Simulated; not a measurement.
Task: All-electron calculation, scalar-relativistic Kohn-Sham, exchange-only LDA, spin-polarised, spherical densities, finite nucleus; open shells are filled with parallel spins first (spin-orbit coupling, left out, can overturn this in heavy ions); Fermi nuclear charge, rms radius of each element as measured or else 0.836 A^(1/3) + 0.57 fm. Program: a radial shooting solver on a logarithmic mesh with Libxc functionals. Response by self-consistent Sternheimer equations with the Hartree and adiabatic exchange-only LDA kernel, the relativistic mass of each level held fixed and spin-orbit coupling left out. For heavy and open-shell atoms this level of theory can miss by tens of per cent. Rank Po+, Np, Ca, C, Mo, Cl2+ (NIST ground configurations) by static dipole polarisability, largest first.

Result: Ca 160.6, Np 157.9, Mo 76.18, Po+ 27.26, C 14.87, Cl2+ 5.970 bohr^3.

Cost: 6 timed runs behind this needed 0.19 to 2.8 s of wall time each (median 1.3 s), on one thread (processor not recorded).
